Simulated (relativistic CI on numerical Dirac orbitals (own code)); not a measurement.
Radial Dirac CI calculation of Am42+.

Command:

```sh
python run_levels.py task.json out
```

Input:

```
atom Am  Z=95  charge=42  electrons=53
nucleus A=243  rms_radius_fm=5.9048
hamiltonian dirac-coulomb  breit=on  qed=off  c_scale=1
orbitals kli  potential=per-configuration
slater_scale 1
correlation none
mixing on
grid step=0.0125 r_max=3.5
scf mixing=0.4 start=green max_iterations=150 tolerance=1e-10 node_fill=0.05
configurations
  [Kr] 4d10 4f7
end
```

Output:

```
SCF 1: [Kr] 4d10 4f7
 iter      energy (Ha)   residual   last orbital (Ha)
    1    -28995.427263   8.85e+00   -140.33503
    2    -29320.822421   4.75e+00   -105.61455
    3    -29441.803951   3.73e-01    -73.74601
    4    -29442.913768   2.44e-01    -75.41409
    5    -29443.171748   1.46e-02    -73.89555
    6    -29443.171714   7.40e-04    -73.81250
    7    -29443.171833   2.66e-04    -73.80793
    8    -29443.171861   2.99e-06    -73.80957
    9    -29443.171861   5.47e-06    -73.80958
   10    -29443.171861   1.17e-08    -73.80955
   11    -29443.171861   1.13e-09    -73.80955
   12    -29443.171861   4.93e-12    -73.80955
orbital energies (Ha): 3d5/2 -203.4233  4s -115.8601  4p1/2 -109.7330  4p3/2 -98.4726  4d3/2 -88.8117  4d5/2 -86.6467  4f5/2 -74.4476  4f7/2 -73.8095
configuration averages (Ha): Dirac-Coulomb, Breit, QED
  4f7                         -29443.171861   41.669319    0.000000
levels: no., configuration, term, J, E (cm-1), weight
   1 4f7                    6P*  7/2              0.0  0.24
   2 4f7                    8S*  7/2          77865.3  0.28
   3 4f7                    4D*  5/2         129879.5  0.20
   4 4f7                    4H*  9/2         132222.4  0.23
   5 4f7                    4K*  17/2        144244.5  0.32
   6 4f7                    4H*  7/2         152798.8  0.16
   7 4f7                    6I*  11/2        160167.1  0.20
   8 4f7                    6P*  3/2         163900.4  0.29
   9 4f7                    4H*  13/2        166936.7  0.20
  10 4f7                    6F*  9/2         178144.9  0.15
  11 4f7                    6I*  15/2        182461.5  0.27
  12 4f7                    4D*  7/2         197595.5  0.24
  13 4f7                    6D*  5/2         201916.1  0.19
  14 4f7                    6G*  11/2        203863.0  0.22
lowest total energy -29403.774968 Ha
end: converged
```

Against the reference input this run has: QED terms off, SCF tolerance 1e-10. The reference run ends at -29373.885016 Ha with Breit and QED terms.
